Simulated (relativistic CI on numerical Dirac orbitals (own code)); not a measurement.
# Sensitivity of the levels of Bh LXXVII to α and to the nuclear radius

These numbers are calculated, not measured: Dirac-Coulomb-Breit CI, separate exchange-only KLI orbitals for each configuration, derivatives by finite differences, unscaled Slater integrals, QED left out (own radial code, finite nucleus).

Configuration list (outside the closed core [Ar] 3d10): 4s²4p, 4s²4d, 4s4p², 4s²4f, 4p³, 4s4p4d, 4s4p4f, 4p4d². Levels of other configurations are missing.

With x = (α/α₀)² − 1 an excitation energy changes as ω = ω₀ + qx; K = 2q/ω₀ is the relative enhancement. Terms are leading LS components, so labels can repeat. The field-shift factor is F = δν/δ⟨r²⟩ for the transition from the lowest level.

Lowest level 4s²4p ²P°1/2.

```tsv
Level	ω₀ (cm⁻¹)	q (cm⁻¹)	F (GHz/fm²)
4s4p² ⁴P1/2	1633981	469900	-56300
4s²4p ²P°3/2	5942452	9.694e+06	-13700
4s4p² ⁴P3/2	7364073	1.013e+07	-69300
4s4p² ²D5/2	7493940	1.014e+07	-69300
4s4p² ²D3/2	7657796	1.01e+07	-66400
4s4p² ²P1/2	7685848	1.011e+07	-69300
4s²4d ²D3/2	8300858	9.905e+06	-16200
4p³ ²P°3/2	9258754	1.06e+07	-122000
4s²4d ²D5/2	9381312	1.109e+07	-13300
4s4p4d ⁴F°3/2	9575959	1.033e+07	-70500
4s4p4d ⁴F°5/2	9701078	1.036e+07	-69300
4s4p4d ⁴D°1/2	9889494	1.036e+07	-69300
4s4p4d ²P°3/2	9930025	1.038e+07	-71300
4s4p4d ⁴P°5/2	10797900	1.152e+07	-68900
4s4p4d ²F°7/2	10900231	1.154e+07	-68500
4s4p4d ²F°5/2	10983892	1.154e+07	-69100
4s4p4d ²P°3/2	11005505	1.155e+07	-70000
4s²4f ²F°5/2	11712500	1.109e+07	-12800
4s²4f ²F°7/2	12072434	1.142e+07	-13100
4s4p4f ⁴G5/2	13109653	1.15e+07	-68500
4s4p4f ⁴G7/2	13227594	1.151e+07	-68700
4s4p4f ²D5/2	13273262	1.293e+07	-70500
4s4p4f ⁴F3/2	13287319	1.164e+07	-68800
```

At this charge energies of transitions that change n are usually good to better than 1 %, and those within a shell (Δn = 0) to a few per cent.

Question: Which transition from the lowest level has the largest |K|?

Answer: 4s²4p ²P°3/2 at 5942452 cm⁻¹, K = 3.26.
